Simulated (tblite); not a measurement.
Compound: C5H4FN.
SMILES with atom numbers: `[F:1][c:2]1[cH:3][cH:4][cH:5][n:6][cH:7]1` (hydrogens: H8 on C3; H9 on C4; H10 on C5; H11 on C7)

Method: GFN2-xTB as coded in tblite; computed harmonic values from a numerical Hessian at the method's own geometry, unscaled. This tight-binding method is rough: wavenumbers can miss measured ones by several per cent, in bad cases by 10 to 20.

Harmonic wavenumbers (cm⁻¹): 212.7, 367.5, 374.5, 464.5, 501.5, 597.6, 678.4, 788.9, 823.8, 895.9, 912.5, 924.3, 1008.3, 1081.6, 1121.9, 1181.3, 1226.3, 1248.7, 1283.0, 1409.2, 1447.0, 1573.9, 1575.3, 3071.6, 3078.4, 3093.8, 3104.2.

A = 5913, B = 2649, C = 1829 MHz; mass 97.033 u (most abundant isotopes); point group Cs, symmetry number 1.

Q: Zero-point energy?

A: Half the sum of the wavenumbers: 17023 cm⁻¹ = 48.67 kcal/mol.

Q: Give the ideal-gas entropy at 200 K and 1 bar in the rigid-rotor, harmonic-oscillator model (classical rotation).

A: Translation 37.67, rotation 25.63, vibration 3.39: S = 66.7 cal/(mol K).

Q: And Cp and H(200 K) − H(0)?

A: Cp = 15.37 cal/(mol K), of which vibrations give 7.42 (their classical limit is 27 R = 53.7); H(200 K) − H(0) = 2.07 kcal/mol without the zero-point energy, 0.49 from vibrations.

Q: Which modes carry the vibrational entropy at 200 K?

A: 212.7 cm⁻¹: 1.33; 367.5 cm⁻¹: 0.55; 374.5 cm⁻¹: 0.53; 464.5 cm⁻¹: 0.32; 501.5 cm⁻¹: 0.25; 597.6 cm⁻¹: 0.14 cal/(mol K); the other 21 give 0.27 together.

Q: How do the functions run with temperature in this model?

A: 
```csv
T (K),S (cal/(mol K)),Cp (cal/(mol K)),H − H(0) (kcal/mol),G − H(0) (kcal/mol),ln q(vib)
150,62.7,12.3,1.39,-8.03,0.22
250,70.5,18.7,2.93,-14.69,0.83
298.15,74.1,22.0,3.91,-18.17,1.22
400,81.5,28.6,6.49,-26.09,2.20
600,95.0,38.3,13.25,-43.77,4.46
900,112.3,46.6,26.11,-74.97,8.05
```

q(vib) and H(0) count from the zero-point level.

Q: What must be added to the electronic energy to get the Gibbs energy at 200 K and 1 bar?

A: ZPE + [H(200 K) − H(0)] − T·S = 48.67 + 2.07 − 13.34 = 37.40 kcal/mol.

Hindered rotation and anharmonicity are outside this model.

Cost: the GFN2-xTB harmonic vibrations run behind this (11 atoms in its input) took 0.31 s (wall time) on one thread of Arm Neoverse N1. The host was shared with other jobs.
